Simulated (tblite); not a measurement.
C6H5NS.
Bonds: C1–N2 (triple), N2–C3, C3–C4 (aromatic), C4–C5 (aromatic), C5–C6 (aromatic), C6–C7, C6–S8 (aromatic), C3–S8 (aromatic). Hydrogens: H9 on C4; H10 on C5; H11, H12, H13 on C7.

Structure optimised with GFN2-xTB, isolated species.

**Question.** List the bond lengths and angles at this level.

**Answer.** 
```csv
bond,length (Å)
C1≡N2,1.170
N2–C3,1.340
C3–C4,1.366
C4–C5,1.408
C5–C6,1.362
C6–C7,1.486
C6–S8,1.735
C3–S8,1.744
C4–H9,1.075
C5–H10,1.075
"C7–H11, C7–H12, C7–H13",1.089
```

Bonds in one row agree within 0.01 Å and their mean is given. A selection of angles:
```csv
angle,degrees
C1–N2–C3,179.8
N2–C3–C4,127.3
N2–C3–S8,120.8
C4–C3–S8,111.9
C3–C4–C5,112.2
C3–C4–H9,123.2
C5–C4–H9,124.6
C4–C5–C6,113.8
C4–C5–H10,123.2
C6–C5–H10,123.1
C5–C6–C7,128.4
C5–C6–S8,111.5
C7–C6–S8,120.2
C6–C7–H11,110.0
C6–C7–H12,110.7
H11–C7–H12,108.8
H12–C7–H13,107.8
C3–S8–C6,90.7
```

The 4 C–C bonds span 1.362 Å (C5–C6, aromatic) to 1.486 Å (C6–C7, drawn single), a spread of 0.124 Å. The 8 heavy atoms lie in one plane (0.001 Å rms). The 5-membered ring C3–C4–C5–C6–S8 has internal angles of 90.7° to 113.8°; it is planar, 0.00 Å rms from its mean plane, widest ring torsion 0°. The C–N distances run from 1.170 Å (C1≡N2, drawn triple) to 1.340 Å (N2–C3, drawn single), a spread of 0.170 Å.

Point group: Cs (tolerance 0.08 Å). Its GFN2-xTB frequencies are all real (lowest 75 cm⁻¹).

Time: 0.37 s of wall time. Hardware: Arm Neoverse V2, one thread, shared host with 96 logical CPUs at a one-minute load of 44. These figures are those of the optimisation.

These are computed values.
